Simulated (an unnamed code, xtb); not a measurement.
One start, two levels: CH6Cl2Si2 (intended: SMILES C[Si]([SiH3])(Cl)Cl), bond C1-H7 stretched by 1.4 A.

```xyz
11

C      0.5835    -1.3171     0.8578
Si    -0.7844    -0.1607     0.3339
Si     0.0835     1.5296    -0.8377
Cl    -1.7522     0.5924     2.0305
Cl    -2.1602    -1.1980    -0.8551
H      0.1538    -2.1577     1.4402
H      1.7439    -2.2151    -1.1778
H      1.3126    -0.7658     1.4863
H     -0.9944     2.4404    -1.2503
H      0.7636     0.9972    -2.0275
H      1.0502     2.2549    -0.0003
```
Charge 0, spin multiplicity 1.

With GFN2-xTB (xtb) the first stationary point (minimum) lies 111.6 kcal/mol below the start; the intended bonds are there; point group C1.

Q: What does B3LYP (VWN5)-D3(BJ)/def2-TZVP, restricted in the unnamed code give from the same start?

A: The same connectivity: the first stationary point (minimum) lies 119.2 kcal/mol below the start; the intended bonds are there; point group Cs.
Distances (Å): C1–Si2 1.860, C1–H6 1.091, C1–H7 1.092, C1–H8 1.092, Si2–Si3 2.340, Si2–Cl4 2.074, Si2–Cl5 2.074, Si3–H9 1.480, Si3–H10 1.483, Si3–H11 1.483; angles (°): Si2–C1–H6 110.2, Si2–C1–H7 110.2, Si2–C1–H8 110.2, H6–C1–H7 108.6, H6–C1–H8 108.6, H7–C1–H8 108.8, C1–Si2–Si3 115.8, C1–Si2–Cl4 108.4, C1–Si2–Cl5 108.4, Si3–Si2–Cl4 108.0, Si3–Si2–Cl5 108.0, Cl4–Si2–Cl5 108.1, Si2–Si3–H9 109.3, Si2–Si3–H10 109.4 (the first ones only).  Bonds are judged by distance (1.2 times the sum of covalent radii, 1.32 for bridging hydrogen, 1.5 where pieces are held stiffly; atoms across a flat four-ring of two O, N, S or halogen bridges, and doubly bridged s-block atoms, are not joined).
